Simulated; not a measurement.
A set of 12 reactions (substitution), with CCSD(T)/CBS values in kJ/mol:

```csv
reaction,ΔE
`[CH3][Ge]([NH2])([OH])[F]` + `COCCO` → `COCCOC` + `[NH2][GeH]([OH])[F]`,98.6
`N/C=C/CBr` + CH₃OH → `CO/C=C/N` + `CBr`,46.9
`NC#C[SiH3]` + H₂S → `[SiH3]C#CS` + NH₃,-15.8
`CCC(C)C(C)C` + H₂S → `CCC(C)S` + `CCC`,4.9
`BCCBO` + H–F → `OBCF` + `BC`,48.8
`COBCN` + HCl → `COBCCl` + NH₃,-25.0
`CCC(C)(CC)CC` + `O[SiH3]` → `CCO[SiH3]` + `CCC(C)CC`,48.0
`CN(C)N` + `COB(N)O` → `COB(N)OC` + `CNN`,46.7
`CB(C)C=O` + CH₃SH → `CSC=O` + `CBC`,-22.5
`CCC(C)C#N` + `NC[SiH2]Cl` → `CNC[SiH2]Cl` + `CC(C)C#N`,36.6
`C[S][Sn][NH2]` + `[OH][AlH][CH2]F` → `C[O][AlH][CH2]F` + `[NH2][Sn][SH]`,40.7
`C[Se]B(C)F` + `CC(N)S` → `CSC(C)N` + `CB(F)[SeH]`,-12.7
```

Isolated molecules relaxed with PBE0-D4/def2-TZVP; ΔE leaves out vibrations. CCSD(T)/CBS is the MP2 limit (def2-TZVPP, def2-QZVPP) plus CCSD(T) − MP2 in def2-TZVPP, frozen cores. This one scheme is used for every species. Double bonds are as drawn, so ΔE can hold a change between cis and trans. DFT in def2-TZVPP. Elements past krypton have def2 core potentials. For Br, Ge, Se, Sn outer-core shells are correlated without core-valence functions, which leaves a few kJ/mol of doubt a bond. Scalar relativity is left out up to krypton. One conformer a species, not always the lowest.

Task: Give the mean, mean absolute and largest difference (level minus CCSD(T)/CBS, kJ/mol) for: PBE-D4, r2SCAN-D4, PBE0-D4, ωB97X-V, r2SCAN, PBE0, HF/def2-TZVPP, SCS-MP2/def2-TZVPP, CCSD/def2-TZVPP, CCSD(T)/def2-TZVPP, MP2/def2-QZVPP, SCS-MP2/def2-QZVPP, MP2/CBS(def2), CCSD/CBS(def2). (Best estimate.)

Result: The calculation gave: 
```json
{"level": "PBE-D4", "mean": "-5.1", "mean absolute": "6.2", "largest": "-14.6"}
{"level": "r2SCAN-D4", "mean": "-4.9", "mean absolute": "6.0", "largest": "-15.6"}
{"level": "PBE0-D4", "mean": "-2.9", "mean absolute": "5.0", "largest": "9.8"}
{"level": "ωB97X-V", "mean": "-4.2", "mean absolute": "6.7", "largest": "-16.7"}
{"level": "r2SCAN", "mean": "-5.6", "mean absolute": "6.8", "largest": "-17.0"}
{"level": "PBE0", "mean": "-4.8", "mean absolute": "7.1", "largest": "-17.9"}
{"level": "HF/def2-TZVPP", "mean": "-9.3", "mean absolute": "15.0", "largest": "-39.7"}
{"level": "SCS-MP2/def2-TZVPP", "mean": "-1.7", "mean absolute": "2.3", "largest": "-5.2"}
{"level": "CCSD/def2-TZVPP", "mean": "-0.9", "mean absolute": "4.5", "largest": "-7.7"}
{"level": "CCSD(T)/def2-TZVPP", "mean": "-0.7", "mean absolute": "2.6", "largest": "-4.5"}
{"level": "MP2/def2-QZVPP", "mean": "2.2", "mean absolute": "4.3", "largest": "9.2"}
{"level": "SCS-MP2/def2-QZVPP", "mean": "-1.3", "mean absolute": "1.7", "largest": "-3.4"}
{"level": "MP2/CBS(def2)", "mean": "2.5", "mean absolute": "5.4", "largest": "9.9"}
{"level": "CCSD/CBS(def2)", "mean": "-0.3", "mean absolute": "2.1", "largest": "5.2"}
```

The largest T1 diagnostic in the set is 0.016, for `[NH2][Sn][SH]` (customary mark 0.02).

CCSD(T)/CBS is a level of theory with its own doubt, and the functionals carry their triple-zeta basis error, so these figures describe this set and don't rank the functionals.

Wall times of runs on species here (2 to 26 atoms): PBE-D4/def2-TZVPP single point (46 runs), 0.2 to 21 s each on 2 to 8 threads, plus one NVIDIA H100 GPU for 5 of the runs; r2SCAN-D4/def2-TZVPP single point (46 runs), 0.45 to 20 s each on 2 to 8 threads, plus one NVIDIA H100 GPU for 5 of the runs; wB97X-V/def2-TZVPP single point (46 runs), 0.4 to 19 s each on 2 to 8 threads, plus one NVIDIA H100 GPU for 5 of the runs; MP2/def2-QZVPP single point (38 runs), 4.3 to 70 s each on 2 to 8 threads, plus one NVIDIA H100 GPU for 6 of the runs; PBE0-D4/def2-TZVP relaxation (46 runs), 0.6 s to 3.5 min each on 2 to 8 threads, plus one NVIDIA H100 GPU for 7 of the runs; PBE0-D4/def2-TZVP vibrational analysis (34 runs), 1.2 s to 5.4 min each on 2 to 8 threads, plus one NVIDIA H100 GPU for 2 of the runs. They ran on various AMD EPYC, Arm Neoverse and Intel Xeon processors (where recorded). Some hosts and some GPUs were shared, so the times are rough. The program was a development build.
